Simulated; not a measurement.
(Me2Al-mu-Cl)2 (C₄H₁₂Al₂Cl₂), relaxed as a singlet with RKS r2SCAN-D4/def2-SVP, starting from the GFN2-xTB geometry. Force threshold 0.02 eV/Å.

Start:

```xyz
20

Al   -1.379   -0.571    0.597
C    -2.524   -1.433   -0.780
C    -1.602   -0.255    2.546
Cl   -0.677    1.349   -0.287
Al    1.383    0.562   -0.590
C     2.544    1.419    0.777
C     1.583    0.266   -2.546
Cl    0.685   -1.356    0.308
H    -2.789   -2.460   -0.511
H    -2.070   -1.484   -1.777
H    -3.475   -0.905   -0.905
H    -1.724   -1.191    3.101
H    -0.768    0.275    3.019
H    -2.500    0.333    2.761
H     2.817    2.441    0.498
H     3.491    0.884    0.900
H     2.096    1.483    1.776
H     1.369    1.172   -3.122
H     2.606   -0.016   -2.808
H     0.933   -0.516   -2.957
```

| step | energy (eV) | largest force component (eV/Å) | SCF passes |
| --- | --- | --- | --- |
| 1 | -42568.2775 | 1.506 | 17 |
| 2 | -42568.5690 | 1.033 | 18 |
| 3 | -42568.6358 | 0.266 | 18 |
| 4 | -42568.6424 | 0.081 | 18 |
| 5 | -42568.6435 | 0.005 | 18 |
| 6 | -42568.6441 | 0.055 | 17 |
| 7 | -42568.6443 | 0.027 | 18 |
| 8 | -42568.6444 | 0.002 | 19 |

Force components are those of the run's own axes.

End:

```xyz
20

Al   -1.422   -0.588    0.613
C    -2.592   -1.461   -0.671
C    -1.711   -0.321    2.517
Cl   -0.730    1.446   -0.306
Al    1.423    0.589   -0.608
C     2.604    1.463    0.666
C     1.698    0.318   -2.514
Cl    0.734   -1.441    0.321
H    -2.786   -2.512   -0.392
H    -2.168   -1.466   -1.689
H    -3.574   -0.960   -0.728
H    -1.838   -1.282    3.045
H    -0.871    0.208    2.997
H    -2.623    0.271    2.708
H     2.805    2.510    0.379
H     3.583    0.954    0.723
H     2.183    1.478    1.685
H     1.804    1.280   -3.047
H     2.618   -0.259   -2.712
H     0.862   -0.226   -2.984
```

By distances, no bond broke or formed. The bond that changes most is Cl4–Al5, from 2.23 to 2.34 Å (atoms count from 1).

The force fell under the threshold at step 5, but the optimiser went on. No frequencies were taken in this run, so the end may be a saddle point.

Run time 11 s (2 threads of AMD EPYC 7R13 on a shared host and a share (18 GiB) of an NVIDIA H100 80GB HBM3), peak host memory 0.84 GiB.
